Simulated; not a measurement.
Correlation energies from several functionals, in hartree. Species: Hg+ [Xe] 4f14 5d10 6s1; Am [Rn] 5f7 7s2; Rf2+ [Rn] 5f14 7s2. All-electron calculation, non-relativistic Kohn-Sham, LDA (Slater exchange, Perdew-Wang correlation), spin-polarised, spherical densities, point nucleus. Program: a radial shooting solver on a logarithmic mesh with Libxc functionals. Every spin shell is full or empty, so the densities are truly spherical. Functionals are evaluated on that one density, not self-consistently.

functional,Hg+,Am,Rf2+
PW92,-8.2784,-10.017,-11.119
VWN5,-8.3123,-10.057,-11.162
PZ,-8.2845,-10.021,-11.134
Wigner,-4.2709,-5.0438,-5.5508
Chachiyo,-8.1877,-9.9057,-11.010
PBE,-4.8762,-5.9711,-6.6918
PBEsol,-5.4560,-6.6656,-7.4482
LYP,-4.3128,-5.1587,-5.7082
P86,-5.4741,-6.7017,-7.4923
PW91,-5.2301,-6.3951,-7.1587
AM05,-7.8027,-9.4712,-10.537
TPSS,-4.8727,-5.9690,-6.6892
revTPSS,-4.9128,-6.0174,-6.7366
SCAN,-4.9104,-6.0435,-6.7694
B95,-6.0459,-7.4564,-8.3985

Cost: 3 timed runs behind this needed 0.42 to 0.51 s of wall time each, on one thread (processor not recorded).
